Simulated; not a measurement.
Geometry (Å), basis def2-TZVPD:
```xyz
2

C      0.00000     0.00000    -0.76528
F      0.00000     0.00000     0.51019
```

Output of a run of the program:

```
WARN dft: RAYON_NUM_THREADS=1 ignored (pool sized by the plan → 1); use --threads N
Functional definition: PBE-QIDH
integrals: 0.03 GiB planned
495 factors; integrals over basis functions are off by at most 1.4e-3 eV
mean field: 0.19 GiB planned
mean field evaluation 1: about -3742.1839 eV, gradient 1.1e1 eV
mean field evaluation 2: about -3742.1848 eV, gradient 1.1e1 eV
mean field evaluation 4: about -3742.7194 eV, gradient 2.2e0 eV
mean field evaluation 8: about -3742.7525 eV, gradient 6.7e-2 eV
mean field evaluation 16: about -3742.7525 eV, gradient 8.5e-6 eV
mean field -3742.75254018 eV, -137.5436189227 hartree, gradient 8.5e-6 eV, S^2 0.758314; 0 other end points of the search recorded, 0 dependent functions left out
2 core orbitals not correlated
reference -3742.75255046 eV, -137.5436193007 hartree; 6, 5 occupied and 69, 70 virtual orbitals, 495 factors
second order -10.76250825 eV of doubles, -0.00000000 eV of singles
Total energy: -3746.34005321 eV, -137.6754575950 hartree
```

Write an input that produces this run.

This is not unique; one that fits is 
Input:
```yaml
crystal:
  periodic: [false, false, false]
  atoms:
    - {symbol: C, position_ang: [-0.00000000, -0.00000000, -0.76527862]}
    - {symbol: F, position_ang: [0.00000000, 0.00000000, 0.51018575]}
basis:
  gaussian:
    orbitals: def2-TZVPD
hamiltonian:
  xc: {name: PBE-QIDH}
magnetization: {spin_polarized: true, initial_magnetization: 1}
correlation: {electrons: outside_noble_gas}
```
